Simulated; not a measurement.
The numbers below are computed, except where a source is named.
Species: the boron ion B3+. Configuration: [He] (the NIST ground configuration).

Level of theory: Dirac Kohn-Sham, PBE, spin-unpolarised, spherical densities, finite nucleus; Fermi nuclear charge, rms radius 2.406 fm (a radial shooting solver on a logarithmic mesh with Libxc functionals).

Energy parts (hartree):
part                     energy
total                 -21.98899
kinetic                21.95790
electron-nucleus      -46.84069
Hartree                 5.78219
exchange-correlation   -2.88840

Orbitals (lengths in bohr, moments of r in powers of bohr):
orbital  occ.  eigenvalue (hartree)  <1/r>
1s1/2       2              -8.50310  4.684

The highest occupied level is 1s1/2 at -231.38 eV. The density falls to 0.001 e/bohr^3 at r = 1.23 bohr. For comparison, the ionisation energy in NIST's Atomic Spectra Database is 259.37 eV (theoretical). In exact Kohn-Sham theory the highest level is minus the ionisation energy, but local and semilocal functionals leave it too shallow, through self-interaction and a potential that decays too fast; potentials with the right tail come closer. Summed over all electrons, <r^2> = 0.2886 bohr^2, which gives a Langevin (diamagnetic) susceptibility term of -0.229 x 10^-6 cm^3/mol.

The run behind this took 0.01 s of wall time on one thread (processor not recorded).
